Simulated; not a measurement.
C3H11AlO2 (`C[OH+][Al-]([CH3])([CH3])[OH]`), one more setting.

```yaml
crystal:
  periodic: [false, false, false]
  atoms:
    - {symbol: C, position_ang: [1.584314, 1.016885, -1.477299]}
    - {symbol: O, position_ang: [0.080737, 1.712974, -0.311490]}
    - {symbol: Al, position_ang: [-0.214547, -0.233700, 1.039552]}
    - {symbol: C, position_ang: [0.144532, -1.933433, -0.397295]}
    - {symbol: C, position_ang: [-2.187083, 0.167260, 0.681859]}
    - {symbol: O, position_ang: [0.864199, 0.201187, 1.957425]}
    - {symbol: H, position_ang: [1.388878, 2.276502, -1.693289]}
    - {symbol: H, position_ang: [2.143427, 0.546890, -1.531015]}
    - {symbol: H, position_ang: [0.644794, 0.562320, -2.338823]}
    - {symbol: H, position_ang: [1.126673, 1.471839, 0.305571]}
    - {symbol: H, position_ang: [0.207229, -1.898564, -0.926630]}
    - {symbol: H, position_ang: [-0.227671, -2.905381, 0.273233]}
    - {symbol: H, position_ang: [1.276571, -1.895307, -0.323914]}
    - {symbol: H, position_ang: [-2.732648, -0.171132, -0.054938]}
    - {symbol: H, position_ang: [-2.646410, -0.475139, 1.631905]}
    - {symbol: H, position_ang: [-2.513967, 1.150584, 1.155049]}
    - {symbol: H, position_ang: [0.173707, 0.620913, 3.022837]}
basis:
  gaussian: {orbitals: x2c-TZVPPall}
hamiltonian: {xc: {name: wPBEh}}
accuracy: high
```

```sh
$ dft run in.yaml --threads 4 --pin off --events-out ev --progress --plain --max-ram 11315MiB
```

Shortened log:

```
Functional definition: wPBEh
6390 factors; integrals over basis functions are off by at most 1.8e-7 eV
143 factors; integrals over basis functions are off by at most 1.4e-9 eV
mean field evaluation 1: about -13923.0434 eV, gradient 1.3e2 eV
mean field evaluation 2: about -13858.1041 eV, gradient 1.8e2 eV
mean field evaluation 4: about -13954.2887 eV, gradient 2.9e1 eV
mean field evaluation 8: about -13955.9481 eV, gradient 1.7e0 eV
mean field evaluation 16: about -13956.1391 eV, gradient 1.2e-3 eV
mean field -13956.13906359 eV, -512.8786507762 hartree, gradient 4.3e-8 eV, S^2 0.000000; 0 other end points of the search recorded, 0 dependent functions left out
reference -13956.13906880 eV, -512.8786509677 hartree; 29, 29 occupied and 322, 322 virtual orbitals, 6390 factors
Total energy: -13956.13906880 eV, -512.8786509677 hartree
Relativity: scalar
```

Run time 44 s (4 threads of an Arm Neoverse V2 on a shared host); peak host memory 4.3 GiB.
